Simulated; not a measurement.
`[CH2]1C[S][AlH]1`, relaxed with RKS PBE-D4/def2-SVP in the Gaussian-basis code of the program from a rough embedded geometry. The force threshold is 0.03 eV/Å; the program also tests the step.

The species carries charge 0 and has multiplicity 1.

Start:

```xyz
9

C     0.025   -0.531    0.486
C     0.667   -0.290   -0.803
S    -0.328    1.036   -1.508
Al   -1.332    0.892    0.435
H     0.749   -0.449    1.381
H    -0.506   -1.549    0.582
H     0.620   -1.204   -1.471
H     1.693    0.029   -0.710
H    -1.587    2.067    1.608
```

| step | energy (eV) | largest force (eV/Å) | largest move (Å) |
| --- | --- | --- | --- |
| 1 | -19569.1561 | 3.327 | 0.000 |
| 2 | -19569.8411 | 1.172 | 0.199 |
| 3 | -19569.9697 | 0.501 | 0.158 |
| 4 | -19569.9896 | 0.408 | 0.178 |
| 5 | -19570.0125 | 0.052 | 0.116 |
| 6 | -19570.0125 | 0.049 | 0.013 |
| 7 | -19570.0130 | 0.004 | 0.013 |

End:

```xyz
9

C     0.097   -0.560    0.628
C     0.619   -0.313   -0.811
S    -0.198    1.255   -1.485
Al   -1.020    1.063    0.537
H     0.913   -0.570    1.380
H    -0.444   -1.524    0.722
H     0.370   -1.137   -1.510
H     1.714   -0.152   -0.851
H    -2.050    1.938    1.388
```

Run time 13 s (2 threads of an AMD EPYC 7R13 on a shared host); peak host memory 0.14 GiB.
